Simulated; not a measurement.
The numbers below are computed, except where a source is named.
Orbital eigenvalues (eV) of neutral uranium, [Rn] 5f3 6d1 7s2, at several levels of relativity; Dirac values are averaged over j with weights 2j + 1. Spin-unpolarised spherical Kohn-Sham, BLYP, point nucleus unless stated (finite: rms radius 5.8571 fm), a radial shooting solver on a logarithmic mesh with Libxc functionals. A level marked "c x" has the speed of light scaled by that factor and shares open shells by 2j + 1; other Dirac levels either fill j = l - 1/2 first or share by 2j + 1.

shell       non-rel.  scalar-rel.  Dirac, low j first  Dirac, c x 0.85  change of magnitude, last against first (%)
4p           -975.96      -1062.5             -1078.1          -1137.2                                       +16.52
4d           -737.89      -727.56             -724.14          -716.50                                        -2.90
4f           -408.28      -372.48             -369.95          -353.88                                       -13.32
5s           -240.02      -310.08             -308.06          -352.88                                       +47.02
5p           -190.76      -206.93             -210.32          -223.06                                       +16.93
5d           -104.86      -98.686             -97.685          -95.102                                        -9.31
6s           -35.677      -47.668             -47.095          -55.937                                       +56.79
6p           -22.003      -23.015             -23.526          -25.454                                       +15.68
5f           -9.5465      -3.1047             -2.6594         -0.79923                                       -91.63
6d           -3.5712      -2.1632             -2.0703          -1.7564                                       -50.82
7s           -3.2745      -4.0972             -4.0336          -4.8750                                       +48.88
7p (empty)   -1.2621      -1.0423             -1.0755          -1.1214                                       -11.15

Timing: 4 timed runs behind this needed 0.14 to 0.31 s of wall time each, on one thread (processor not recorded).
